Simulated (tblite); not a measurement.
C8H6O2.
Numbering: `[CH2:1]=[C:2]([CH3:3])[C:4]#[C:5][C:6]#[C:7][C:8](=[O:9])[OH:10]` (hydrogens: H11, H12 on C1; H13, H14, H15 on C3; H16 on O10)

Structure optimised with GFN2-xTB, isolated species.

Problem. Give the optimised bond lengths and angles.

Solution. 
```tsv
bond	length (Å)	order
C1=C2	1.334	double
C2–C3	1.500	single
C2–C4	1.409	single
C4≡C5	1.214	triple
C5–C6	1.349	single
C6≡C7	1.213	triple
C7–C8	1.429	single
C8=O9	1.205	double
C8–O10	1.344	single
C1–H11	1.077	single
C1–H12	1.077	single
C3–H13, C3–H14, C3–H15	1.089	single
O10–H16	0.969	single
```

Bonds in one row agree within 0.01 Å and their mean is given. Orders are formal, as drawn. A selection of angles:
```tsv
angle	degrees
C1–C2–C3	123.8
C1–C2–C4	120.4
C3–C2–C4	115.9
C2–C4–C5	179.2
C4–C5–C6	179.1
C5–C6–C7	178.6
C6–C7–C8	177.1
C7–C8–O9	124.8
C7–C8–O10	111.7
O9–C8–O10	123.4
H16–O10–C8	109.9
```

Dihedral angles: H16–O10–C8–C7 180° (antiperiplanar).

O10 (acid hydroxyl oxygen) is bent (angle 109.9°). Of the pairs four or more bonds apart, H12···H15 is among the closest relative to their van der Waals radii: 2.42 Å, 101 % of the sum of Bondi's values. The C–O distances run from 1.205 Å (C8=O9, drawn double) to 1.344 Å (C8–O10, drawn single), a spread of 0.139 Å. The C–C distances run from 1.213 Å (C6≡C7, drawn triple) to 1.500 Å (C2–C3, drawn single), a spread of 0.287 Å. The 10 heavy atoms lie in one plane (0.001 Å rms).

Point group: Cs (tolerance 0.08 Å). Its lowest GFN2-xTB frequency is 10 cm⁻¹, too small to tell a flat minimum from a shallow saddle. The numbers are those of one conformer (C7–C8–O10–H 180°).

These are computed values.
